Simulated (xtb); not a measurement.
xtb input (GFN2-xTB):

```bash
xtb mol.xyz --gfn 2 --ohess tight --chrg 0 --uhf 2
```
mol.xyz:
```
4

N     -0.63357422     0.25268722     0.07470264
C      0.46749657    -0.02639731    -0.12464564
O      1.59526663    -0.11518765    -0.47778201
H     -1.41933498    -0.16584470     0.58793630
```

Output:

```
-----------------------------------------------------------
     |                   =====================                   |
     |                           x T B                           |
     |                   =====================                   |
     |                         S. Grimme                         |
     |          Mulliken Center for Theoretical Chemistry        |
     |                    University of Bonn                     |
      -----------------------------------------------------------

   xtb is free software: you can redistribute it and/or modify it under
   the terms of the GNU Lesser General Public License as published by
   the Free Software Foundation, either version 3 of the License, or
   (at your option) any later version.

   xtb is distributed in the hope that it will be useful,
   but WITHOUT ANY WARRANTY; without even the implied warranty of
   MERCHANTABILITY or FITNESS FOR A PARTICULAR PURPOSE.  See the
   GNU Lesser General Public License for more details.

   Cite this work as:
   * C. Bannwarth, E. Caldeweyher, S. Ehlert, A. Hansen, P. Pracht,
     J. Seibert, S. Spicher, S. Grimme, WIREs Comput. Mol. Sci., 2020, 11,
     e01493. DOI: 10.1002/wcms.1493

   for GFN2-xTB:
   * C. Bannwarth, S. Ehlert and S. Grimme., J. Chem. Theory Comput., 2019,
     15, 1652-1671. DOI: 10.1021/acs.jctc.8b01176
   for GFN1-xTB:
   * S. Grimme, C. Bannwarth, P. Shushkov, J. Chem. Theory Comput., 2017,
     13, 1989-2009. DOI: 10.1021/acs.jctc.7b00118
   for GFN0-xTB:
   * P. Pracht, E. Caldeweyher, S. Ehlert, S. Grimme, ChemRxiv, 2019, preprint.
     DOI: 10.26434/chemrxiv.8326202.v1
   for GFN-FF:
   * S. Spicher and S. Grimme, Angew. Chem. Int. Ed., 2020, 59, 15665-15673.
     DOI: 10.1002/anie.202004239

   for ALPB and GBSA implicit solvation:
   * S. Ehlert, M. Stahn, S. Spicher, S. Grimme, J. Chem. Theory Comput.,
     2021, 17, 4250-4261. DOI: 10.1021/acs.jctc.1c00471

   for ddCOSMO and CPCM-X implicit solvation:
   * M. Stahn, S. Ehlert, S. Grimme, J. Phys. Chem. A,
     2023, XX, XXXX-XXXX. DOI: 10.1021/acs.jpca.3c04382

   for DFT-D4:
   * E. Caldeweyher, C. Bannwarth and S. Grimme, J. Chem. Phys., 2017,
     147, 034112. DOI: 10.1063/1.4993215
   * E. Caldeweyher, S. Ehlert, A. Hansen, H. Neugebauer, S. Spicher,
     C. Bannwarth and S. Grimme, J. Chem. Phys., 2019, 150, 154122.
     DOI: 10.1063/1.5090222
   * E. Caldeweyher, J.-M. Mewes, S. Ehlert and S. Grimme, Phys. Chem. Chem. Phys.
     2020, 22, 8499-8512. DOI: 10.1039/D0CP00502A

   for sTDA-xTB:
   * S. Grimme and C. Bannwarth, J. Chem. Phys., 2016, 145, 054103.
     DOI: 10.1063/1.4959605

   in the mass-spec context:
   * V. Asgeirsson, C. Bauer and S. Grimme, Chem. Sci., 2017, 8, 4879.
[...]
     1   7 N    2.658 --     2 C    1.446     4 H    0.934     3 O    0.278
     2   6 C    3.315 --     3 O    1.862     1 N    1.446
     3   8 O    2.154 --     2 C    1.862     1 N    0.278
     4   1 H    0.955 --     1 N    0.934
 ---------------------------------------------------------------------------

Topologies differ in total number of bonds
Writing topology from bond orders to xtbtopo.mol

molecular dipole:
                 x           y           z       tot (Debye)
 q only:       -0.750      -0.254       0.430
   full:       -0.862      -0.363       0.548       2.756
molecular quadrupole (traceless):
                xx          xy          yy          xz          yz          zz
 q only:       -0.462       0.146       0.217       0.079      -0.054       0.244
  q+dip:       -0.535       0.773      -0.006      -0.284      -0.023       0.541
   full:       -1.145       1.028      -0.037       0.228       0.777       1.182

           -------------------------------------------------
          |                Geometry Summary                 |
           -------------------------------------------------

      molecular mass/u    :       43.0247848
   center of mass at/Å    :        0.4699502       0.0296005      -0.1815567
  moments of inertia/u·Å² :        0.2929527E+01   0.4307371E+02   0.4600080E+02
rotational constants/cm⁻¹ :        0.5754387E+01   0.3913671E+00   0.3664639E+00

           -------------------------------------------------
          |               Frequency Printout                |
           -------------------------------------------------
 projected vibrational frequencies (cm⁻¹)
eigval :       -0.00    -0.00    -0.00     0.00     0.00     0.00
eigval :      151.03   517.52  1030.89  1219.30  1611.68  3311.73
 reduced masses (amu)
   1: 12.57   2: 13.92   3: 13.44   4: 13.51   5: 12.91   6: 14.90   7:  3.24   8: 12.28
   9:  3.95  10: 12.96  11: 13.55  12:  1.85
 IR intensities (km·mol⁻¹)
   1:  8.11   2: 13.70   3:  7.21   4:  0.14   5:  4.91   6:  7.04   7: 87.70   8:  4.38
   9:146.98  10: 21.88  11: 29.15  12:  8.59
 Raman intensities (Ä⁴*amu⁻¹)
   1:  0.00   2:  0.00   3:  0.00   4:  0.00   5:  0.00   6:  0.00   7:  0.00   8:  0.00
   9:  0.00  10:  0.00  11:  0.00  12:  0.00
 output can be read by thermo (or use thermo option).
 writing <g98.out> molden fake output.
 recommended (thermochemical) frequency scaling factor: 1.0
           -------------------------------------------------
          |             Thermodynamic Functions             |
           -------------------------------------------------

cs  symmetry found (for desy threshold:  0.10E+00) used in thermo

          ...................................................
          :                      SETUP                      :
          :.................................................:
          :  # frequencies                           6      :
          :  # imaginary freq.                       0      :
          :  linear?                             false      :
          :  only rotor calc.                    false      :
          :  symmetry                               cs      :
          :  rotational number                       1      :
          :  scaling factor                  1.0000000      :
          :  rotor cutoff                   50.0000000 cm⁻¹ :
          :  imag. cutoff                  -20.0000000 cm⁻¹ :
          :.................................................:

    mode    ω/cm⁻¹     T·S(HO)/kcal·mol⁻¹    T·S(FR)/kcal·mol⁻¹   T·S(vib)
   ------------------------------------------------------------------------
       1    151.03    -0.79286 ( 98.81%)    -0.72800 (  1.19%)    -0.79209
   ------------------------------------------------------------------------

   temp. (K)  partition function   enthalpy   heat capacity  entropy
                                   cal/mol     cal/K/mol   cal/K/mol   J/K/mol
 298.15  VIB   2.13                  567.465      3.690      3.401
         ROT  0.582E+04              888.752      2.981     20.209
Note: The following floating-point exceptions are signalling: IEEE_DENORMAL
normal termination of xtb
         INT  0.124E+05             1456.217      6.671     23.609
         TR   0.273E+27             1481.254      4.968     37.187
         TOT                        2937.4708    11.6387    60.7964   254.3720

       T/K    H(0)-H(T)+PV         H(T)/Eh          T*S/Eh         G(T)/Eh
   ------------------------------------------------------------------------
    298.15    0.468116E-02    0.225469E-01    0.288863E-01   -0.633943E-02
   ------------------------------------------------------------------------

         :::::::::::::::::::::::::::::::::::::::::::::::::::::
         ::                  THERMODYNAMIC                  ::
         :::::::::::::::::::::::::::::::::::::::::::::::::::::
         :: total free energy          -9.444388863187 Eh   ::
         ::.................................................::
         :: total energy               -9.438049435493 Eh   ::
         :: zero point energy           0.017865729136 Eh   ::
         :: G(RRHO) w/o ZPVE           -0.024205156830 Eh   ::
         :: G(RRHO) contrib.           -0.006339427694 Eh   ::
         :::::::::::::::::::::::::::::::::::::::::::::::::::::

optimized geometry written to: xtbopt.xyz

           -------------------------------------------------
          | TOTAL ENERGY               -9.438049435493 Eh   |
          | TOTAL ENTHALPY             -9.415502548703 Eh   |
          | TOTAL FREE ENERGY          -9.444388863187 Eh   |
          | GRADIENT NORM               0.000234323664 Eh/α |
          | HOMO-LUMO GAP               2.032101195486 eV   |
           -------------------------------------------------

------------------------------------------------------------------------
------------------------------------------------------------------------
 total:
 SCF:
 ANC optimizer:
 analytical hessian:
```
